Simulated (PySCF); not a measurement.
CH8AlP, singlet, geometry from GFN2-xTB (such geometries of metal compounds can be far from the true shape); CASSCF(10,9)/6-31G* (PySCF).

PySCF was given this input:
```python
from pyscf import gto, scf, mcscf
import numpy

mol = gto.M(
    atom='''
Al   -0.63182231   -0.18997562    0.81072501
H     0.24253712   -1.40285027    1.32107004
H    -2.00197296   -0.64355305    0.20681078
C    -0.28056921    1.65828207    1.45956267
H    -1.21019449    2.19408379    1.68884174
H     0.26799510    2.29616260    0.75431857
H     0.30662241    1.66198188    2.38688122
P     0.61655423   -0.56779514   -1.35540810
H     1.94500519   -0.84609973   -1.08758871
H     0.82955223   -0.32844541   -2.70623215
H     0.26924729   -1.89436202   -1.52978110
''',
    basis='6-31g*',
    verbose=4,
)

mf = scf.RHF(mol)
mf.kernel()
mc = mcscf.CASSCF(mf, 9, 10)
mc.fix_spin_(ss=0.0)
mc.kernel()
occ = numpy.linalg.eigvalsh(mc.fcisolver.make_rdm1(mc.ci, mc.ncas, mc.nelecas))[::-1]
ss = mc.fcisolver.spin_square(mc.ci, mc.ncas, mc.nelecas)[0]
print('natural occupations', occ.round(4), ' <S^2>', round(ss, 4))
```

What the program printed (banner, timings and long lists left out):

```
PySCF version 2.14.0

[INPUT] verbose = 4
[INPUT] num. atoms = 11
[INPUT] num. electrons = 42
[INPUT] charge = 0
[INPUT] spin (= nelec alpha-beta = 2S) = 0
[INPUT] symmetry False subgroup None
[INPUT] Mole.unit = angstrom
[INPUT] Symbol           X                Y                Z      unit          X                Y                Z       unit  Magmom
[...]
nuclear repulsion = 143.111200419139
number of shells = 38
number of NR pGTOs = 161
number of NR cGTOs = 66
basis = 6-31g*
ecp = {}

******** <class 'pyscf.scf.hf.RHF'> ********
method = RHF
initial guess = minao
damping factor = 0
level_shift factor = 0
DIIS = <class 'pyscf.scf.diis.CDIIS'>
diis_start_cycle = 1
diis_space = 8
diis_damp = 0
SCF conv_tol = 1e-09
SCF conv_tol_grad = None
SCF max_cycles = 50
direct_scf = True
direct_scf_tol = 1e-13
Set gradient conv threshold to 3.16228e-05
Initial guess from minao.
init E= -624.864540790842
[...]
cycle= 1 E= -625.067765557552  delta_E= -0.203  |g|= 0.289  |ddm|=  2.4
[...]
cycle= 2 E= -625.107510038625  delta_E= -0.0397  |g|= 0.0791  |ddm|= 0.425
[...]
cycle= 3 E= -625.110803394473  delta_E= -0.00329  |g|= 0.0281  |ddm|= 0.157
[...]
cycle= 4 E= -625.11115316786  delta_E= -0.00035  |g|= 0.0056  |ddm|= 0.0511
[...]
cycle= 5 E= -625.111168254334  delta_E= -1.51e-05  |g|= 0.00128  |ddm|= 0.0122
[...]
cycle= 6 E= -625.11116947641  delta_E= -1.22e-06  |g|= 0.000237  |ddm|= 0.00432
[...]
cycle= 7 E= -625.111169520204  delta_E= -4.38e-08  |g|= 4.63e-05  |ddm|= 0.000883
[...]
cycle= 8 E= -625.11116952197  delta_E= -1.77e-09  |g|= 1.09e-05  |ddm|= 0.000132
[...]
cycle= 9 E= -625.111169522081  delta_E= -1.1e-10  |g|= 2.97e-06  |ddm|= 3.28e-05
[...]
Extra cycle  E= -625.111169522089  delta_E= -7.84e-12  |g|= 1.29e-06  |ddm|= 7.3e-06
converged SCF energy = -625.111169522089

******** <class 'pyscf.mcscf.mc1step.CASSCF'> ********
CAS (5e+5e, 9o), ncore = 16, nvir = 41
max_cycle_macro = 50
max_cycle_micro = 4
conv_tol = 1e-07
conv_tol_grad = None
orbital rotation max_stepsize = 0.02
orbital rotation threshold for CI restart = 0.01
augmented hessian ah_max_cycle = 30
augmented hessian ah_conv_tol = 1e-12
augmented hessian ah_linear dependence = 1e-14
augmented hessian ah_level shift = 1e-08
augmented hessian ah_start_tol = 2.5
augmented hessian ah_start_cycle = 3
augmented hessian ah_grad_trust_region = 3
kf_trust_region = 3
kf_interval = 4
ci_response_space = 4
ci_grad_trust_region = 3
with_dep4 0
natorb = False
canonicalization = True
sorting_mo_energy = False
ao2mo_level = 2
internal_rotation = False
******** <class 'pyscf.fci.addons.SpinPenaltyFCISolver'> ********
max. cycles = 50
conv_tol = 1e-08
davidson only = True
linear dependence = 1e-12
level shift = 0.001
max iter space = 12
nroots = 1
pspace_size = 400
spin = None
CASCI E = -625.114671471412  S^2 = 0.0000000
Set conv_tol_grad to 0.000316228
macro iter   1 ( 21 JK    4 micro), CASSCF E = -625.123371716224  dE = -8.70024481e-03  S^2 = 0.0000000
               |grad[o]|=0.00643  |grad[c]|=0.0305  |ddm|=0.0173  |maxRot[o]|=0.299
macro iter   2 ( 21 JK    4 micro), CASSCF E = -625.138357668979  dE = -1.49859528e-02  S^2 = 0.0000000
               |grad[o]|=0.0124  |grad[c]|=0.0424  |ddm|=0.0346  |maxRot[o]|=0.288
macro iter   3 ( 21 JK    4 micro), CASSCF E = -625.154458992489  dE = -1.61013235e-02  S^2 = 0.0000000
               |grad[o]|=0.016  |grad[c]|=0.0357  |ddm|=0.0248  |maxRot[o]|=0.262
macro iter   4 ( 21 JK    4 micro), CASSCF E = -625.158717086488  dE = -4.25809400e-03  S^2 = 0.0000000
               |grad[o]|=0.0134  |grad[c]|=0.00997  |ddm|=0.0142  |maxRot[o]|=0.159
macro iter   5 ( 17 JK    4 micro), CASSCF E = -625.159943743857  dE = -1.22665737e-03  S^2 = 0.0000000
               |grad[o]|=0.00969  |grad[c]|=0.0156  |ddm|=0.00474  |maxRot[o]|=0.125
macro iter   6 ( 21 JK    4 micro), CASSCF E = -625.160280735017  dE = -3.36991159e-04  S^2 = 0.0000000
               |grad[o]|=0.00548  |grad[c]|=0.0253  |ddm|=0.00579  |maxRot[o]|=0.292
[...]
               |grad[o]|=0.00112  |grad[c]|=0.0133  |ddm|=0.00149  |maxRot[o]|=0.0698
macro iter  33 (  7 JK    2 micro), CASSCF E = -625.169075009152  dE = -1.41500564e-04  S^2 = 0.0000000
               |grad[o]|=0.0013  |grad[c]|=0.0111  |ddm|=0.00187  |maxRot[o]|=0.0698
macro iter  34 (  7 JK    2 micro), CASSCF E = -625.169286079055  dE = -2.11069903e-04  S^2 = 0.0000000
               |grad[o]|=0.00171  |grad[c]|=0.00809  |ddm|=0.00247  |maxRot[o]|=0.0698
macro iter  35 (  7 JK    2 micro), CASSCF E = -625.169593498659  dE = -3.07419604e-04  S^2 = 0.0000000
               |grad[o]|=0.00245  |grad[c]|=0.00456  |ddm|=0.00335  |maxRot[o]|=0.0698
macro iter  36 (  7 JK    2 micro), CASSCF E = -625.170023854540  dE = -4.30355880e-04  S^2 = 0.0000000
               |grad[o]|=0.00351  |grad[c]|=0.00245  |ddm|=0.00444  |maxRot[o]|=0.0698
macro iter  37 ( 17 JK    4 micro), CASSCF E = -625.170956361271  dE = -9.32506732e-04  S^2 = 0.0000000
               |grad[o]|=0.00468  |grad[c]|=0.0241  |ddm|=0.00826  |maxRot[o]|=0.0826
macro iter  38 (  7 JK    2 micro), CASSCF E = -625.172035030585  dE = -1.07866931e-03  S^2 = 0.0000000
               |grad[o]|=0.00527  |grad[c]|=0.00484  |ddm|=0.00838  |maxRot[o]|=0.0679
macro iter  39 ( 20 JK    4 micro), CASSCF E = -625.174484709879  dE = -2.44967929e-03  S^2 = 0.0000000
               |grad[o]|=0.00597  |grad[c]|=0.0242  |ddm|=0.0151  |maxRot[o]|=0.209
macro iter  40 ( 16 JK    4 micro), CASSCF E = -625.173887594899  dE =  5.97114981e-04  S^2 = 0.0000000
               |grad[o]|=0.00878  |grad[c]|=0.0425  |ddm|=0.00951  |maxRot[o]|=0.107
macro iter  41 ( 21 JK    4 micro), CASSCF E = -625.174231683576  dE = -3.44088677e-04  S^2 = 0.0000000
               |grad[o]|=0.0078  |grad[c]|=0.00604  |ddm|=0.00154  |maxRot[o]|=0.0182
macro iter  42 (  7 JK    2 micro), CASSCF E = -625.174730579215  dE = -4.98895639e-04  S^2 = 0.0000000
               |grad[o]|=0.00555  |grad[c]|=0.00288  |ddm|=0.0024  |maxRot[o]|=0.0383
macro iter  43 (  7 JK    2 micro), CASSCF E = -625.175219521361  dE = -4.88942146e-04  S^2 = 0.0000000
               |grad[o]|=0.0041  |grad[c]|=0.0028  |ddm|=0.00311  |maxRot[o]|=0.0501
macro iter  44 (  5 JK    2 micro), CASSCF E = -625.175337312548  dE = -1.17791188e-04  S^2 = 0.0000000
               |grad[o]|=0.00227  |grad[c]|=0.00201  |ddm|=0.000668  |maxRot[o]|=0.0258
macro iter  45 ( 14 JK    4 micro), CASSCF E = -625.175040390595  dE =  2.96921954e-04  S^2 = 0.0000000
               |grad[o]|=0.00126  |grad[c]|=0.0132  |ddm|=0.00232  |maxRot[o]|=0.0882
macro iter  46 ( 21 JK    4 micro), CASSCF E = -625.175065339316  dE = -2.49487208e-05  S^2 = 0.0000000
               |grad[o]|=0.00246  |grad[c]|=0.00245  |ddm|=0.000366  |maxRot[o]|=0.00356
macro iter  47 (  7 JK    2 micro), CASSCF E = -625.175231308928  dE = -1.65969613e-04  S^2 = 0.0000000
               |grad[o]|=0.00192  |grad[c]|=0.0014  |ddm|=0.000611  |maxRot[o]|=0.0369
macro iter  48 (  7 JK    2 micro), CASSCF E = -625.175359449923  dE = -1.28140994e-04  S^2 = 0.0000000
               |grad[o]|=0.00135  |grad[c]|=0.00344  |ddm|=0.000827  |maxRot[o]|=0.0508
macro iter  49 ( 18 JK    4 micro), CASSCF E = -625.175374501108  dE = -1.50511858e-05  S^2 = 0.0000000
               |grad[o]|=0.000555  |grad[c]|=0.000438  |ddm|=0.000515  |maxRot[o]|=0.0164
macro iter  50 ( 13 JK    2 micro), CASSCF E = -625.175375094010  dE = -5.92902097e-07  S^2 = 0.0000000
               |grad[o]|=0.000264  |grad[c]|=0.00011  |ddm|=0.000111  |maxRot[o]|=0.00251
1-step CASSCF not converged,  50 macro (637 JK 149 micro) steps
CASSCF canonicalization
Density matrix diagonal elements [1.98113945 1.9858762  1.99169396 1.9774951  1.98107783 0.02203672
 0.02048116 0.02100437 0.0191952 ]
CASSCF energy = -625.175375094010
CASCI E = -625.175375094010  E(CI) = -17.8313917350866  S^2 = 0.0000000
natural occupations [1.9977 1.9827 1.9809 1.9802 1.9762 0.0239 0.0212 0.0192 0.0181]  <S^2> 0.0
```

Convergence was not reached.
